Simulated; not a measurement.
Values are calculated unless marked as measured or tabulated.
Coulomb parameter of the 5f shell of the californium ion Cf3+ in the model configuration [Rn] 5f8 6d1, as a second difference U = [E(n + 1) + E(n - 1) - 2 E(n)] / (1)^2 with all orbitals relaxed. "Bare": the charge of the atom changes with n. "Screened": the 6d shell takes up the change at fixed total charge, which measures U(5f,5f) + U(6d,6d) - 2 U(5f,6d). Code: a radial shooting solver on a logarithmic mesh with Libxc functionals. Model: scalar-relativistic Kohn-Sham, SCAN, spin-unpolarised, spherical densities, finite nucleus; meta-GGA in the generalised Kohn-Sham scheme; Fermi nuclear charge, rms radius 5.84 fm (estimated from 0.836 A^(1/3) + 0.57 fm).

case         configuration  E - E(n) (eV)
start         [Rn] 5f8 6d1          0.000
bare +1       [Rn] 5f9 6d1        -29.881
bare -1       [Rn] 5f7 6d1         45.518
screened +1       [Rn] 5f9        -11.052
screened -1   [Rn] 5f7 6d2         14.030

U(bare) = 15.637 eV, U(screened by 6d) = 2.978 eV, against the Slater integral F0(5f,5f) = 22.674 eV with frozen orbitals.

Run times: 5 timed runs behind this took 0.21 to 0.23 s of wall time each (median 0.22 s), on one thread (processor not recorded).
